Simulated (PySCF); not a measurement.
PySCF job for Ga(H)(F)2(NH3) (F2GaH4N), SMILES N.[F][GaH][F] (of its parts, which are bonded in the computed structure), neutral, multiplicity 1, ωB97X-D3(BJ)/def2-SVP. 

```python
import numpy as np
from pyscf import gto, scf, dft
from pyscf.geomopt import geometric_solver

mol = gto.M(
    atom='''
    Ga    0.08411456   -0.27286917    0.34388926
    H     0.83172639   -1.34704932    1.06589301
    F     0.30919698    1.37991350    0.88019434
    F    -1.51706481   -0.65447609   -0.25573548
    N     0.73178112    0.28097221   -1.63847592
    H     0.87573444   -0.43104911   -2.35072525
    H     1.52765049    0.91601555   -1.62903130
    H    -0.09431977    0.82528504   -1.89750182
    ''',
    basis='def2-SVP',
    charge=0,
    spin=0,
    max_memory=1600,
    verbose=3,
)
mf = dft.RKS(mol, xc='wb97x-d3bj').density_fit(auxbasis='def2-universal-jkfit')
mf.grids.level = 3
mf.conv_tol = 1e-9
mf.max_cycle = 100
mf.kernel()
grad = mf.nuc_grad_method()
grad.grid_response = mol.nao <= 150
conv, mol_eq = geometric_solver.kernel(grad, convergence_set='GAU_TIGHT', maxsteps=100)
print(mol_eq.tostring(format='xyz'))
mf.reset(mol_eq)
mf.kernel()
```

It prints:

```
converged SCF energy = -2181.36440564886
[banner and settings of the optimiser left out]
Geometry optimization cycle 1
Cartesian coordinates (Angstrom)
 Atom        New coordinates             dX        dY        dZ
  Ga   0.084115  -0.272869   0.343889    0.000000  0.000000  0.000000
   H   0.831726  -1.347049   1.065893    0.000000  0.000000  0.000000
   F   0.309197   1.379914   0.880194    0.000000  0.000000 -0.000000
   F  -1.517065  -0.654476  -0.255735    0.000000  0.000000  0.000000
   N   0.731781   0.280972  -1.638476    0.000000  0.000000  0.000000
   H   0.875734  -0.431049  -2.350725    0.000000  0.000000  0.000000
   H   1.527650   0.916016  -1.629031    0.000000  0.000000  0.000000
   H  -0.094320   0.825285  -1.897502    0.000000  0.000000  0.000000

WARN: Mole.unit (angstrom) is changed to Bohr

converged SCF energy = -2181.36440564886
--------------- DFRKS_Scanner gradients ---------------
         x                y                z
0 Ga    -0.0034786895    -0.0036108989     0.0118115633
1 H    -0.0120195334     0.0149649337    -0.0073238552
2 F     0.0012326655    -0.0126437139    -0.0030699639
3 F     0.0125451500    -0.0006009729     0.0041440296
4 N     0.0041239215     0.0004267315    -0.0088729898
5 H    -0.0002601058     0.0023419695     0.0008794051
6 H    -0.0018167581    -0.0011470036    -0.0002889471
7 H    -0.0003267086     0.0002689177     0.0027207176
----------------------------------------------
cycle 1: E = -2181.36440565  dE = -2181.36  norm(grad) = 0.0323567
Step    0 : Gradient = 1.144e-02/2.054e-02 (rms/max) Energy = -2181.3644056489
Hessian Eigenvalues: 2.30000e-02 4.33569e-02 5.00000e-02 ... 4.39179e-01 4.46229e-01 4.47640e-01

Geometry optimization cycle 2
Cartesian coordinates (Angstrom)
 Atom        New coordinates             dX        dY        dZ
  Ga   0.104813  -0.281048   0.325488    0.020699 -0.008179 -0.018401
   H   0.911801  -1.405841   1.039348    0.080075 -0.058791 -0.026545
   F   0.223615   1.401579   0.875887   -0.085582  0.021666 -0.004307
   F  -1.553588  -0.571532  -0.233737   -0.036524  0.082944  0.021998
   N   0.733343   0.275225  -1.628510    0.001562 -0.005747  0.009966
   H   0.885962  -0.447080  -2.332440    0.010227 -0.016031  0.018285
   H   1.531784   0.911058  -1.616677    0.004133 -0.004958  0.012354
   H  -0.088905   0.814385  -1.910848    0.005415 -0.010901 -0.013347
converged SCF energy = -2181.36696201294
--------------- DFRKS_Scanner gradients ---------------
         x                y                z
0 Ga     0.0010387877    -0.0013985322     0.0007773613
1 H    -0.0002561574    -0.0012189146     0.0029074905
2 F    -0.0020161507    -0.0003468612    -0.0007161207
3 F     0.0004448575     0.0013298703     0.0008333502
4 N     0.0016714551     0.0008710365    -0.0046607563
5 H    -0.0007254939     0.0007850703    -0.0005407118
6 H    -0.0002077215    -0.0000035839     0.0001001256
7 H     0.0000501504    -0.0000181832     0.0012991050
----------------------------------------------
cycle 2: E = -2181.36696201  dE = -0.00255636  norm(grad) = 0.00703256
Step    1 : Displace = 6.047e-02/1.020e-01 (rms/max) Trust = 1.000e-01 (=) Grad = 2.486e-03/5.027e-03 (rms/max) E (change) = -2181.3669620129 (-2.556e-03) Quality = 0.920
Hessian Eigenvalues: 2.27799e-02 4.99878e-02 4.99982e-02 ... 4.39185e-01 4.46091e-01 4.47447e-01

Geometry optimization cycle 3
Cartesian coordinates (Angstrom)
 Atom        New coordinates             dX        dY        dZ
  Ga   0.082503  -0.260235   0.323843   -0.022310  0.020813 -0.001645
   H   0.927487  -1.396473   0.986085    0.015686  0.009368 -0.053263
   F   0.267241   1.420315   0.879112    0.043627  0.018736  0.003224
   F  -1.563356  -0.593370  -0.265342   -0.009768 -0.021838 -0.031605
   N   0.720285   0.274138  -1.605376   -0.013058 -0.001087  0.023134
   H   0.886062  -0.463883  -2.290983    0.000101 -0.016803  0.041457
   H   1.522382   0.906335  -1.590641   -0.009402 -0.004722  0.026036
   H  -0.093758   0.809928  -1.918175   -0.004853 -0.004457 -0.007326
converged SCF energy = -2181.36740636526
--------------- DFRKS_Scanner gradients ---------------
         x                y                z
0 Ga    -0.0013121220     0.0008874697     0.0003142040
1 H     0.0016689929    -0.0021190073     0.0016299902
2 F     0.0011324490     0.0021807759    -0.0004069739
3 F    -0.0013705031    -0.0011524030    -0.0018225108
4 N     0.0005385369    -0.0005266754    -0.0001574699
5 H    -0.0004078677     0.0003475813    -0.0009141297
6 H     0.0002842548     0.0001287478    -0.0000343847
7 H    -0.0005337262     0.0002535396     0.0013912639
----------------------------------------------
cycle 3: E = -2181.36740637  dE = -0.000444352  norm(grad) = 0.00541947
Step    2 : Displace = 3.795e-02/5.604e-02 (rms/max) Trust = 1.414e-01 (+) Grad = 1.916e-03/3.152e-03 (rms/max) E (change) = -2181.3674063653 (-4.444e-04) Quality = 0.854
[...]
1 H     0.0000275426     0.0000287538     0.0000265111
2 F     0.0000294769     0.0000028575     0.0000381581
3 F     0.0000213056     0.0000143037     0.0000218702
4 N     0.0000496283     0.0000391603     0.0000613643
5 H    -0.0000339214    -0.0000247760    -0.0000136163
6 H    -0.0000166452     0.0000036793    -0.0000070040
7 H     0.0000036136    -0.0000154029    -0.0000225073
----------------------------------------------
cycle 31: E = -2181.36926455  dE = -2.80592e-07  norm(grad) = 0.000190982
Step   30 : Displace = 9.163e-04/1.347e-03 (rms/max) Trust = 3.000e-01 (=) Grad = 6.752e-05/1.411e-04 (rms/max) E (change) = -2181.3692645540 (-2.806e-07) Quality = 1.437
Hessian Eigenvalues: 7.39588e-04 1.04575e-03 1.79812e-03 ... 4.38876e-01 4.46219e-01 4.47808e-01

Geometry optimization cycle 32
Cartesian coordinates (Angstrom)
 Atom        New coordinates             dX        dY        dZ
  Ga   0.125308  -0.163742   0.348391    0.000255  0.000632  0.000286
   H   0.820656  -1.424310   0.932515    0.002416  0.002564  0.001915
   F   0.643723   1.459004   0.853657   -0.003935  0.002557 -0.001693
   F  -1.611992  -0.189843  -0.023554    0.000489 -0.004047 -0.000707
   N   0.653529   0.175558  -1.649050    0.000279 -0.000338  0.000086
   H   1.300322  -0.464882  -2.109827    0.003344  0.001860  0.001312
   H   1.047033   1.119366  -1.669029   -0.003472  0.001234 -0.000640
   H  -0.229721   0.185914  -2.164628    0.000619 -0.004393 -0.000585
converged SCF energy = -2181.36926473545
--------------- DFRKS_Scanner gradients ---------------
         x                y                z
0 Ga    -0.0000395024    -0.0000113022    -0.0000702800
1 H     0.0000138114     0.0000105677     0.0000184757
2 F     0.0000140216    -0.0000013340     0.0000216215
3 F     0.0000119172     0.0000012022     0.0000155672
4 N     0.0000269954     0.0000161387     0.0000544954
5 H    -0.0000171129    -0.0000131587    -0.0000133693
6 H    -0.0000101721     0.0000064633    -0.0000085763
7 H     0.0000001216    -0.0000086103    -0.0000179825
----------------------------------------------
cycle 32: E = -2181.36926474  dE = -1.81462e-07  norm(grad) = 0.000116374
Step   31 : Displace = 9.166e-04/1.309e-03 (rms/max) Trust = 3.000e-01 (=) Grad = 4.114e-05/8.141e-05 (rms/max) E (change) = -2181.3692647355 (-1.815e-07) Quality = 1.295
Hessian Eigenvalues: 7.57701e-04 1.10362e-03 1.83287e-03 ... 4.38603e-01 4.46262e-01 4.47837e-01

Geometry optimization cycle 33
Cartesian coordinates (Angstrom)
 Atom        New coordinates             dX        dY        dZ
  Ga   0.125107  -0.164122   0.348388   -0.000201 -0.000380 -0.000003
   H   0.820404  -1.424786   0.932321   -0.000252 -0.000476 -0.000194
   F   0.642421   1.458905   0.853793   -0.001302 -0.000099  0.000135
   F  -1.612001  -0.190944  -0.024606   -0.000009 -0.001101 -0.001052
   N   0.653917   0.175904  -1.648878    0.000389  0.000346  0.000172
   H   1.301565  -0.463687  -2.109620    0.001243  0.001196  0.000207
   H   1.046617   1.120063  -1.668221   -0.000416  0.000697  0.000808
   H  -0.229180   0.185746  -2.164702    0.000540 -0.000168 -0.000074
converged SCF energy = -2181.3692647849
--------------- DFRKS_Scanner gradients ---------------
         x                y                z
0 Ga    -0.0000058848     0.0000021948    -0.0000236478
1 H     0.0000032505     0.0000001232     0.0000059921
2 F     0.0000029324    -0.0000009269     0.0000072579
3 F     0.0000026912    -0.0000022428     0.0000046651
4 N     0.0000025353     0.0000009087     0.0000220205
5 H    -0.0000036070    -0.0000007637    -0.0000054000
6 H    -0.0000025916     0.0000021454    -0.0000051637
7 H     0.0000005523    -0.0000014502    -0.0000057791
----------------------------------------------
cycle 33: E = -2181.36926478  dE = -4.94415e-08  norm(grad) = 3.67427e-05
Step   32 : Displace = 3.345e-04/4.412e-04 (rms/max) Trust = 3.000e-01 (=) Grad = 1.299e-05/2.447e-05 (rms/max) E (change) = -2181.3692647849 (-4.944e-08) Quality = 1.237
Hessian Eigenvalues: 7.88932e-04 1.10172e-03 1.96051e-03 ... 4.38448e-01 4.46254e-01 4.47779e-01

Geometry optimization cycle 34
Cartesian coordinates (Angstrom)
 Atom        New coordinates             dX        dY        dZ
  Ga   0.125102  -0.164149   0.348444   -0.000005 -0.000027  0.000056
   H   0.820045  -1.425065   0.932218   -0.000359 -0.000279 -0.000103
   F   0.642755   1.458810   0.853693    0.000334 -0.000095 -0.000099
   F  -1.612012  -0.190527  -0.024614   -0.000011  0.000418 -0.000008
   N   0.653923   0.175863  -1.648882    0.000005 -0.000041 -0.000004
   H   1.301335  -0.463860  -2.109765   -0.000230 -0.000174 -0.000145
   H   1.046957   1.119886  -1.668036    0.000340 -0.000177  0.000185
   H  -0.229242   0.186120  -2.164575   -0.000062  0.000374  0.000127
converged SCF energy = -2181.36926479033
--------------- DFRKS_Scanner gradients ---------------
         x                y                z
0 Ga     0.0000050519     0.0000042650     0.0000012962
1 H     0.0000001782    -0.0000018138     0.0000001069
2 F     0.0000000237    -0.0000028495    -0.0000008608
3 F    -0.0000016683    -0.0000011092    -0.0000000454
4 N    -0.0000043222    -0.0000025943     0.0000047577
5 H     0.0000019006     0.0000002826    -0.0000021837
6 H     0.0000012172     0.0000025917    -0.0000015585
7 H    -0.0000023496     0.0000011693    -0.0000015022
----------------------------------------------
cycle 34: E = -2181.36926479  dE = -5.42968e-09  norm(grad) = 1.17423e-05
Step   33 : Displace = 1.270e-04/2.173e-04 (rms/max) Trust = 3.000e-01 (=) Grad = 4.152e-06/6.932e-06 (rms/max) E (change) = -2181.3692647903 (-5.430e-09) Quality = 1.004
Hessian Eigenvalues: 8.14859e-04 1.06739e-03 2.28758e-03 ... 4.38418e-01 4.46536e-01 4.48374e-01

Geometry optimization cycle 35
Cartesian coordinates (Angstrom)
 Atom        New coordinates             dX        dY        dZ
  Ga   0.124935  -0.164308   0.348381   -0.000167 -0.000158 -0.000062
   H   0.819922  -1.425223   0.932094   -0.000123 -0.000157 -0.000124
   F   0.642312   1.458662   0.853893   -0.000443 -0.000148  0.000200
   F  -1.612103  -0.190815  -0.025014   -0.000091 -0.000288 -0.000400
   N   0.654092   0.176016  -1.648816    0.000169  0.000153  0.000066
   H   1.301706  -0.463544  -2.109634    0.000371  0.000316  0.000130
   H   1.046975   1.120103  -1.667752    0.000018  0.000217  0.000284
   H  -0.228976   0.186193  -2.164669    0.000266  0.000073 -0.000094
converged SCF energy = -2181.3692647915
--------------- DFRKS_Scanner gradients ---------------
         x                y                z
0 Ga     0.0000035034     0.0000002130     0.0000035376
1 H     0.0000002761    -0.0000011322    -0.0000014030
2 F    -0.0000006565    -0.0000000177    -0.0000002065
3 F    -0.0000000907    -0.0000008291    -0.0000006742
4 N    -0.0000040618    -0.0000011432    -0.0000019566
5 H     0.0000013276     0.0000017780     0.0000002300
6 H     0.0000004096     0.0000004215    -0.0000005704
7 H    -0.0000007288     0.0000007716     0.0000010697
----------------------------------------------
cycle 35: E = -2181.36926479  dE = -1.17916e-09  norm(grad) = 7.70297e-06
Step   34 : Displace = 3.371e-05/4.659e-05 (rms/max) Trust = 3.000e-01 (=) Grad = 2.723e-06/4.983e-06 (rms/max) E (change) = -2181.3692647915 (-1.179e-09) Quality = 1.058
Hessian Eigenvalues: 8.14859e-04 1.06739e-03 2.28758e-03 ... 4.38418e-01 4.46536e-01 4.48374e-01
Converged! =D

8
XYZ from PySCF
Ga          0.12493487       -0.16430787        0.34838144
H           0.81992184       -1.42522262        0.93209367
F           0.64231162        1.45866165        0.85389289
F          -1.61210272       -0.19081478       -0.02501374
N           0.65409183        0.17601615       -1.64881597
H           1.30170577       -0.46354403       -2.10963442
H           1.04697506        1.12010297       -1.66775213
H          -0.22897568        0.18619273       -2.16466922
converged SCF energy = -2181.36926479151
```

The calculation finished and met its thresholds.
